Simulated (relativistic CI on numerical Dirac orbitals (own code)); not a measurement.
# Line list: Electric-dipole lines, Cf LXIX

Calculated at this level of theory: Dirac-Coulomb-Breit CI, orbitals from a KLI potential per configuration, model QED, unscaled Slater integrals (own radial code, finite nucleus).

Configurations in the expansion (outside the closed core [Ar]): 3d10 4s2, 3d10 4s 4p, 3d10 4p2, 3d10 4s 4d, 3d10 4s 4f, 3d10 4d2, 3d10 4p 4d, 3d10 4f2, 3d10 4p 4f, 3d10 4d 4f, 3d10 4s 5s, 3d10 4s 5p, 3d10 4s 5d, 3d10 4s 5f, 3d10 4s 5g, 3d10 4s 6s, 3d10 4s 6p, 3d10 4s 6d, 3d9 4s2 4p, 3d10 4s 6f, 3d10 4s 7s, 3d9 4s2 4d, 3d9 4s2 4f, 3d9 4s2 5s, 3d9 4s2 5p, 3d9 4s2 5d. Double excitations out of closed p, d and f shells are left out; levels of such configurations are missing from the list, as are those of other unlisted configurations, and high levels can miss mixing partners. These lack a partner that the ground configuration has and come out too high: 3d9 4s2 4p, 3d9 4s2 4d, 3d9 4s2 4f, 3d9 4s2 5s, 3d9 4s2 5p.

```
λ vac (nm)                  Lower                   Upper   A (s⁻¹)  log gf  S velocity/length
   0.27446      3d10 4s2 1S_0 [1]  3d9 4s2 4f 1P°_1 [167]  1.41e+15    0.68               0.94
   0.28863      3d10 4s2 1S_0 [1]  3d9 4s2 4f 1P°_1 [160]  9.98e+14    0.57               0.93
   0.61270   3d10 4s 4p 3P°_2 [5]    3d10 4s 5d 3D_3 [93]  3.09e+13    0.08               0.98
   0.65630    3d10 4s 4d 3D_1 [9]   3d10 4s 5f 3F°_2 [95]  5.15e+13    0.22               0.98
   0.65890   3d10 4s 4d 3D_2 [10]   3d10 4s 5f 3F°_3 [96]  5.42e+13    0.39               0.98
   0.68325   3d10 4s 4d 3D_3 [11]   3d10 4s 5f 3F°_4 [97]  6.22e+13    0.59               0.98
   0.68773   3d10 4s 4d 1D_2 [12]   3d10 4s 5f 1F°_3 [98]  5.82e+13    0.46               0.98
   0.76214  3d10 4s 4f 3F°_2 [17]    3d10 4s 5g 3G_3 [99]  1.03e+14    0.80               0.98
   0.76235  3d10 4s 4f 3F°_3 [18]   3d10 4s 5g 3G_4 [100]  1.05e+14    0.92               0.98
   0.77164  3d10 4s 4f 3F°_4 [19]   3d10 4s 5g 3G_5 [101]  1.11e+14    1.04               0.98
   0.77352  3d10 4s 4f 1F°_3 [20]   3d10 4s 5g 1G_4 [102]  1.05e+14    0.93               0.97
   0.79205   3d10 4s 4p 3P°_2 [5]    3d10 4s 5s 3S_1 [69]  3.45e+13   -0.01               0.95
    1.7641  3d10 4p 4d 3F°_2 [13]      3d10 4d2 3F_2 [35]  7.69e+12    0.25               1.01
    1.7728   3d10 4s 4p 3P°_0 [2]     3d10 4s 4d 3D_1 [9]  5.27e+12   -0.13               1.01
    1.7830      3d10 4p2 3P_1 [7]   3d10 4p 4d 3P°_1 [29]  6.37e+12   -0.04               1.02
    1.7836   3d10 4s 4p 3P°_1 [3]    3d10 4s 4d 3D_2 [10]  1.01e+13    0.38               1.01
    1.7843      3d10 4p2 1D_2 [8]   3d10 4p 4d 3F°_3 [30]  5.20e+12    0.24               1.02
    1.7868      3d10 4p2 3P_0 [4]   3d10 4p 4d 3D°_1 [14]  1.03e+13    0.17               1.02
    1.8005      3d10 4p2 3P_1 [7]   3d10 4p 4d 3D°_2 [27]  3.83e+12   -0.03               1.02
    1.8051   3d10 4p 4f 3G_4 [26]   3d10 4d 4f 3H°_5 [58]  6.61e+12    0.55               1.07
    1.8053      3d10 4p2 1D_2 [8]   3d10 4p 4d 3D°_2 [27]  5.07e+12    0.09               1.02
    1.8210  3d10 4p 4d 3F°_3 [16]      3d10 4d2 1G_4 [38]  5.10e+12    0.36               1.03
    1.8234   3d10 4p 4f 3G_3 [23]   3d10 4d 4f 3H°_4 [52]  7.26e+12    0.51               1.05
    1.8351  3d10 4p 4d 3D°_1 [14]      3d10 4d2 3F_2 [35]  7.58e+12    0.28               1.03
    1.9555   3d10 4s 4d 3D_3 [11]   3d10 4p 4d 3D°_3 [33]  3.28e+12    0.12               1.00
    1.9589   3d10 4s 4p 3P°_2 [5]      3d10 4p2 3P_2 [21]  5.94e+12    0.23               1.01
    1.9692   3d10 4s 4p 3P°_0 [2]       3d10 4p2 3P_1 [7]  4.02e+12   -0.15               1.01
    1.9824      3d10 4s2 1S_0 [1]    3d10 4s 4p 1P°_1 [6]  8.10e+12    0.16               0.90
    2.0023   3d10 4s 4p 3P°_1 [3]       3d10 4p2 1D_2 [8]  3.48e+12    0.02               1.01
    2.0031   3d10 4s 4d 3D_2 [10]   3d10 4p 4d 3F°_3 [30]  8.24e+12    0.54               1.02
    2.0103  3d10 4s 4f 3F°_4 [19]    3d10 4p 4f 3G_5 [45]  5.30e+12    0.55               1.01
    2.0302  3d10 4s 4f 1F°_3 [20]    3d10 4p 4f 3D_3 [46]  4.20e+12    0.26               0.99
    2.0383   3d10 4s 4d 3D_3 [11]   3d10 4p 4d 3F°_4 [31]  5.84e+12    0.51               1.01
    2.0399   3d10 4s 4p 1P°_1 [6]      3d10 4p2 3P_2 [21]  6.11e+12    0.28               1.01
    2.0499   3d10 4s 4d 1D_2 [12]   3d10 4p 4d 3P°_2 [32]  4.60e+12    0.16               0.99
    3.5877  3d10 4p 4d 3F°_3 [30]    3d10 4p 4f 3G_4 [44]  1.64e+12    0.45               1.04
    3.6766     3d10 4p2 3P_2 [21]   3d10 4p 4d 3D°_3 [33]  2.00e+12    0.45               1.02
    3.6884   3d10 4s 4p 3P°_2 [5]    3d10 4s 4d 3D_3 [11]  1.14e+12    0.21               1.02
    3.7642      3d10 4p2 3P_1 [7]   3d10 4p 4d 3P°_2 [15]  9.73e+11    0.01               1.02
    3.7739      3d10 4p2 1D_2 [8]   3d10 4p 4d 3F°_3 [16]  8.65e+11    0.11               1.02
    3.8290   3d10 4s 4p 1P°_1 [6]    3d10 4s 4d 1D_2 [12]  9.69e+11    0.03               1.01
    3.8549   3d10 4p 4f 3G_4 [44]   3d10 4d 4f 1H°_5 [63]  1.55e+12    0.58               1.08
    3.8902  3d10 4p 4d 3D°_3 [33]      3d10 4d2 3F_4 [49]  2.03e+12    0.62               1.04
    4.4005     3d10 4d2 3F_4 [49]   3d10 4d 4f 3G°_5 [71]  1.25e+12    0.60               1.08
    4.4409   3d10 4s 4d 3D_3 [11]   3d10 4s 4f 3F°_4 [19]  4.50e+11    0.08               1.04
```

Terms are leading LS components. Brackets give the number of a level in order of energy, since labels repeat. The list gives strong lines, with weight on those to low levels, among the lowest 172 of 202 levels, so that lines to higher ones, which can be the strongest, are missing. Levels whose partners in the same complex of configurations lie outside the list can be far off, and so can their lines. Rates are taken at the computed energies, electric ones in the length gauge. A velocity-to-length ratio far from 1 marks an uncertain rate.

At this charge energies of transitions that change n are usually good to better than 1 %, and those within a shell (Δn = 0) to a few per cent.

(1) From the table, what is the radiative lifetime of 3d10 4d2 3F_2?

Answers

(1) The listed rates from this level add up to about 1.53e+13 s⁻¹, 99 % of its decay; with all channels τ = 6.49e-14 s.

LS names give the leading component of a level, which can be under half, so a name can repeat, a term be missing and a line seem to break the LS rules.

The calculation behind this needed 2.1 s of wall time on one thread of Arm Neoverse V1. The host was shared with other jobs, which can slow a run.
